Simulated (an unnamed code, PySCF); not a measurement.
Breaking the Ge1–H3 bond in GeH5N (SMILES [NH2][GeH3]) (multiplicity 1 held, fragments rigid). Energies count from the point at 1.537 Å.
Geometry at that point (charge 0, multiplicity 1):
```xyz
7

Ge    -0.360     0.041     0.030
N      1.470    -0.140    -0.209
H     -1.032    -0.906    -0.977
H     -0.703     1.508    -0.273
H     -0.859    -0.307     1.455
H      1.807    -1.085    -0.077
H      2.020     0.475     0.378
```

```csv
level,energy at R = 4.918 Å (kJ/mol),cost
R-HF/3-21G,732.1,-
U-HF/LANL2DZ,286.9,-
R-HF/cc-pVTZ,693.1,-
U-HF/cc-pVTZ,295.0,-
U-PBE/cc-pVTZ,359.2,-
R-r2SCAN/cc-pVTZ,509.3,×2
R-B3LYP/cc-pVTZ,515.6,×0.9
R-MP2/cc-pVTZ,511.6,-
U-SCS-MP2/cc-pVTZ,374.9,-
R-CCSD/cc-pVTZ,417.5,-
U-CCSD/cc-pVTZ,373.2,-
U-CCSD(T)/cc-pVTZ,373.8,-
"FIC-NEVPT4(SD) on CASSCF(2,2)/cc-pVTZ",372.6,-
"FIC-MRCISD+Q on CASSCF(2,2)/cc-pVTZ",374.6,-
```

The rows run from 286.9 (U-HF/LANL2DZ) to 732.1 kJ/mol (R-HF/3-21G). In cc-pVTZ the value moves U-HF 295.0, U-CCSD 373.2, U-CCSD(T) 373.8, a shift of 78.8 from U-HF to U-CCSD(T). R-CCSD ends too high at this long bond (417.5, against 372.6 and 374.6 for the two multireference rows), which is a failure of coupled cluster on a closed-shell reference and not the bond's true energy.

Restricted levels (R-, RO-) in cc, def2 and unpolarised 6-31G sets keep to the state of the molecule at rest. U- levels take the lowest unrestricted solution at each point, which mixes spins at long bonds. Active spaces are followed from a long bond inwards. Levels need not reach the same state.

Correlated levels freeze the cores. Filled d and f shells under p-block atoms count as core. Rows in 3-21G, LANL2DZ carry no dispersion term and start afresh at each structure; the Pople sets are all-electron and without relativity. LANL2DZ brings its own core potentials from Na on.

Doubts at one or more of the structures used: a restricted determinant that unrestricted orbitals would lower (R-HF/3-21G, R-HF/cc-pVTZ, R-r2SCAN/cc-pVTZ, R-B3LYP/cc-pVTZ, R-MP2/cc-pVTZ, R-CCSD/cc-pVTZ); a spin-contaminated determinant (U-HF/LANL2DZ, U-HF/cc-pVTZ, U-PBE/cc-pVTZ, U-SCS-MP2/cc-pVTZ, U-CCSD/cc-pVTZ, U-CCSD(T)/cc-pVTZ); other coupled-cluster roots lie near (R-CCSD/cc-pVTZ); T1 above 0.05 (R-CCSD/cc-pVTZ).

The values were computed with the unnamed code with Gaussian orbitals; PySCF for 3-21G rows, LANL2DZ rows. Values without a source in brackets are computed.

Costs are rough ratios of core time to R-PBE/cc-pVTZ (about 4 s over the structures, on one shared machine); a dash marks a level with no comparable run of its own.
